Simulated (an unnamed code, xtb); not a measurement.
One start relaxed at several levels (xtb for GFN2-xTB, else the unnamed code in def2-TZVP; the unnamed code runs unrestricted): C3H9OSi (intended: SMILES [CH2][Si](C)(C)O), positions of C4 and O5 exchanged.

```xyz
14

C     -1.8556     0.2141    -0.4500
Si    -0.1337     0.1928     0.2230
C      0.4609    -1.6204     0.3981
C     -0.0344     0.9729     1.6605
O      1.1005     1.1310    -0.8825
H     -2.6999     0.5886     0.0994
H     -2.0965    -0.1550    -1.4317
H     -0.1907    -2.1956     1.0495
H      1.4625    -1.6582     0.8157
H      0.4838    -2.1178    -0.5647
H      2.1062     1.0657    -0.4810
H      0.8388     2.1809    -0.9561
H      1.1107     0.7167    -1.8850
H     -0.5524     0.6840     2.4049
```
Charge 0, spin multiplicity 2.

Bonds are judged by distance (1.2 times the sum of covalent radii, 1.32 for bridging hydrogen, 1.5 where pieces are held stiffly; atoms across a flat four-ring of two O, N, S or halogen bridges, and doubly bridged s-block atoms, are not joined).

The multiplicity alone is fixed; the levels may sit in different spatial states.

```json
[
 {"level": "GFN2-xTB", "first stationary point": "minimum of the loosely bound pieces", "lowering from it (kcal/mol)": "0.0", "final structure": "complex of C3H7Si + H2O (closest contact Si···O 2.7 Å)", "point group": "Cs", "C–Si bonds (Å)": "1.792 to 1.890", "C–H bonds (Å)": "1.076 to 1.086", "O–H bonds (Å)": "0.959", "lowest mode (cm⁻¹)": "47", "rough cost (core-s, shared machine)": "-"},
 {"level": "PBE", "first stationary point": "minimum of the loosely bound pieces", "lowering from it (kcal/mol)": "0.0", "final structure": "complex of C3H7Si + H2O (closest contact C···H 2.3 Å)", "point group": "C1", "C–Si bonds (Å)": "1.764 to 1.869", "C–H bonds (Å)": "1.092 to 1.100", "O–H bonds (Å)": "0.972 to 0.981", "lowest mode (cm⁻¹)": "32", "rough cost (core-s, shared machine)": "1000"},
 {"level": "PBE0", "first stationary point": "minimum of the loosely bound pieces", "lowering from it (kcal/mol)": "0.0", "final structure": "[?]", "point group": "C1", "C–Si bonds (Å)": "[?]", "C–H bonds (Å)": "[?]", "O–H bonds (Å)": "[?]", "lowest mode (cm⁻¹)": "30", "rough cost (core-s, shared machine)": "3000"}
]
```

Question: Estimate the withheld PBE0 entries.

Answer: 
- PBE0, final structure: complex of C3H7Si + H2O (closest contact C···H 2.4 Å)
- PBE0, C–Si bonds (Å): 1.750 to 1.858
- PBE0, C–H bonds (Å): 1.084 to 1.093
- PBE0, O–H bonds (Å): 0.960 to 0.967

Which piece holds the spin is not read from the run. Distances between the pieces and their soft modes are only loosely converged.
GFN2-xTB: Another start of this set ends 62.8 kcal/mol lower at this level (the intended structure, SMILES [CH2][Si](C)(C)O; C1).
GFN2-xTB: This xTB method has no spin polarisation; the multiplicity only sets the occupations.
PBE: Another start of this set ends 57.8 kcal/mol lower at this level (the intended structure, SMILES [CH2][Si](C)(C)O; C1).
PBE: At the end point <S²> = 0.77.
PBE0: Another start of this set ends 64.5 kcal/mol lower at this level (the intended structure, SMILES [CH2][Si](C)(C)O; C1).
PBE0: At the end point <S²> = 0.80.
